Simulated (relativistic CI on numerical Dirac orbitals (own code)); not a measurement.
**Sensitivity of the levels of Lr2+ to α and to the nuclear radius**

Computed by Dirac-Coulomb-Breit CI, separate exchange-only KLI orbitals for each configuration, valence Slater integrals scaled by 0.85, P86 correlation energy added to each configuration, derivatives by finite differences, QED left out (own radial code, finite nucleus).

CI space (outside the closed core [Rn]): 5f¹⁴7s, 5f¹⁴6d, 5f¹⁴7p, 5f¹⁴7d, 5f¹⁴7f, 5f¹³6d², 5f¹⁴8s, 5f¹³7s². Levels of other configurations are missing.

With x = (α/α₀)² − 1 an excitation energy changes as ω = ω₀ + qx; K = 2q/ω₀ is the relative enhancement. Terms are leading LS components, so labels can repeat. The field-shift factor is F = δν/δ⟨r²⟩ for the transition from the lowest level.

Lowest level 5f¹⁴7s ²S1/2.

```
          Level  ω₀ (cm⁻¹)  q (cm⁻¹)       K  F (GHz/fm²)
   5f¹⁴6d ²D3/2    15878.0     55840    7.03         -291
   5f¹⁴6d ²D5/2    20003.1     57080    5.71         -280
  5f¹⁴7p ²P°1/2    38905.1     18670    0.96         -229
  5f¹⁴7p ²P°3/2    53649.5     43970    1.64         -258
 5f¹³7s² ²F°7/2    82870.9   -149900   -3.62          455
   5f¹⁴8s ²S1/2    86750.8     31990   0.737         -177
 5f¹³6d² ⁴F°7/2    93038.0    -31170   -0.67         -163
 5f¹³6d² ⁴D°5/2    93085.0    -29190  -0.627         -171
 5f¹³6d² ⁴P°3/2    93739.0    -29010  -0.619         -172
5f¹³6d² ²I°11/2    95264.9    -29030   -0.61         -173
   5f¹⁴7d ²D3/2    95422.8     47220    0.99         -261
 5f¹³6d² ⁴F°9/2    95814.8    -28520  -0.595         -168
   5f¹⁴7d ²D5/2    96957.6     48430   0.999         -260
 5f¹³6d² ⁴F°9/2    97136.9    -28230  -0.581         -167
 5f¹³6d² ⁴P°1/2    98028.2    -27370  -0.558         -163
 5f¹³6d² ⁴D°7/2    98555.4    -28140  -0.571         -161
5f¹³6d² ⁴I°13/2    98707.4    -27320  -0.554         -163
 5f¹³6d² ⁴S°3/2    99168.1    -27520  -0.555         -162
 5f¹³6d² ⁴P°5/2    99178.6    -28450  -0.574         -156
5f¹³6d² ⁴H°11/2   100036.2    -27330  -0.546         -162
 5f¹³6d² ²G°7/2   100982.0    -27760   -0.55         -159
5f¹³6d² ⁴I°15/2   101421.2    -26620  -0.525         -158
 5f¹³6d² ²H°9/2   102487.1    -27030  -0.527         -161
```

Correlation outside the listed configurations is missing or only estimated: errors of thousands of cm⁻¹ between configurations and terms are usual at this charge. Rates and lifetimes follow the computed energies and can be off by large factors. The fine structure of a lone outer electron comes out too small, for d and f at times inverted, and misplaced configurations move strength between like terms.
